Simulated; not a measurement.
Frontier orbitals of C$_{3}$HF$_{5}$, SMILES `FC1C(F)(F)C1(F)F`.

```xyz
9

F     1.054    0.188   -1.661
C     0.699   -0.305   -0.464
C     0.118    0.624    0.580
F     0.477    0.454    1.850
F    -0.040    1.905    0.278
C    -0.767   -0.376   -0.095
F    -1.667    0.066   -0.962
F    -1.202   -1.444    0.570
H     1.329   -1.111   -0.096
```

Total charge 0; spin multiplicity 1. Geometry: relaxed with PBE0-D4/def2-TZVP. Basis def2-TZVPP.

Orbital energies of one run (eV). Highest occupied ones, from the top: -8.93, -9.43, -12.30, -12.46, -12.80, -13.04, -13.35, -13.55, -13.60, -13.98, -15.22, -15.72, -16.07, -16.26. Empty: -0.16, 1.77, 2.06, 2.98, 3.84, 3.86.

(1) Which functional gave them?
A. ωB97X-V
B. r2SCAN
C. ωB97M-V
D. PBE0

Results:

(1) D. HOMO energies: PBE0 -8.93, ωB97M-V -11.28, r2SCAN -7.58, ωB97X-V -11.37 eV.

Wall-clock times of runs on this molecule (9 atoms): PBE0-D4/def2-TZVPP single point, 3.4 s; PBE0-D4/def2-TZVP vibrational analysis, 3.2 min. They ran on 4 threads of Arm Neoverse V1. The hosts were shared, and the program was a development build.
